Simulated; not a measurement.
Pa, configuration [Hg] 5f2 6p5 6d2 7s2 (not the ground configuration).

Calculated with a radial shooting solver on a logarithmic mesh with Libxc functionals: scalar-relativistic Kohn-Sham, PBEsol, spin-polarised, spherical densities, finite nucleus; open shells are filled with parallel spins first (spin-orbit coupling, left out, can overturn this in heavy ions); Fermi nuclear charge, rms radius 5.6995 fm.

Energy parts (eV):
| part | energy |
|---|---|
| total | -739693.76 |
| kinetic | 864866.40 |
| electron-nucleus | -1868017.38 |
| Hartree | 275860.48 |
| exchange-correlation | -12403.26 |

Orbitals (lengths in bohr, moments of r in powers of bohr; <r^-3> diverges for s and p1/2):
| orbital | occ. | eigenvalue (eV) | <r^-3> | <r^2> | <r> |
|---|---|---|---|---|---|
| 1s up | 1 | -112854.6 | - | 0.0002703 | 0.01388 |
| 1s down | 1 | -112854.5 | - | 0.0002703 | 0.01388 |
| 2s up | 1 | -21017.60 | - | 0.004043 | 0.05829 |
| 2s down | 1 | -21017.55 | - | 0.004043 | 0.05829 |
| 2p up | 3 | -17541.30 | 45320 | 0.003592 | 0.05413 |
| 2p down | 3 | -17541.24 | 45320 | 0.003592 | 0.05413 |
| 3s up | 1 | -5287.897 | - | 0.02589 | 0.1503 |
| 3s down | 1 | -5287.706 | - | 0.02589 | 0.1503 |
| 3p up | 3 | -4319.548 | 10940 | 0.02764 | 0.1543 |
| 3p down | 3 | -4319.348 | 10940 | 0.02763 | 0.1543 |
| 3d up | 5 | -3461.657 | 1229 | 0.02299 | 0.1403 |
| 3d down | 5 | -3461.485 | 1229 | 0.02299 | 0.1403 |
| 4s up | 1 | -1338.474 | - | 0.1199 | 0.3261 |
| 4s down | 1 | -1338.302 | - | 0.1199 | 0.3261 |
| 4p up | 3 | -1021.783 | 2860 | 0.1396 | 0.3507 |
| 4p down | 3 | -1021.623 | 2859 | 0.1396 | 0.3507 |
| 4d up | 5 | -697.1972 | 291.9 | 0.1527 | 0.3643 |
| 4d down | 5 | -697.0220 | 291.9 | 0.1527 | 0.3643 |
| 4f up | 7 | -351.3013 | 64.74 | 0.1539 | 0.3623 |
| 4f down | 7 | -351.0687 | 64.75 | 0.1538 | 0.3622 |
| 5s up | 1 | -296.7235 | - | 0.5204 | 0.6824 |
| 5s down | 1 | -296.0044 | - | 0.5195 | 0.6818 |
| 5p up | 3 | -199.4866 | 664.9 | 0.6625 | 0.7684 |
| 5p down | 3 | -198.5819 | 667.3 | 0.6605 | 0.7673 |
| 5d up | 5 | -95.8088 | 54.61 | 0.9351 | 0.9074 |
| 5d down | 5 | -94.6154 | 55.04 | 0.9287 | 0.9044 |
| 6s up | 1 | -48.3402 | - | 2.521 | 1.503 |
| 6s down | 1 | -46.1724 | - | 2.508 | 1.499 |
| 6p up | 3 | -24.8093 | 109.5 | 3.808 | 1.841 |
| 6p down | 2 | -22.5105 | 109.7 | 3.836 | 1.845 |
| 5f up | 2 | -4.9112 | 4.857 | 2.937 | 1.535 |
| 7s up | 1 | -4.9072 | - | 17.08 | 3.894 |
| 7s down | 1 | -3.8998 | - | 19.46 | 4.148 |
| 6d up | 2 | -3.6980 | 4.324 | 10.56 | 3.001 |
| 5f down | 0 | -3.0116 | 4.972 | 3.014 | 1.541 |
| 6d down | 0 | -2.0656 | 3.477 | 13.54 | 3.350 |
| 7p up | 0 | -1.3750 | 9.101 | 36.63 | 5.652 |
| 7p down | 0 | -0.9590 | 6.651 | 45.48 | 6.269 |

The highest occupied level is 6d up at -3.698 eV. The density falls to 0.001 e/bohr^3 at r = 5.40 bohr. The electron density at the nucleus is 6.289e+06 e/bohr^3 (large components only).

Timing: the calculation behind this took 0.36 s of wall time on one thread (processor not recorded).
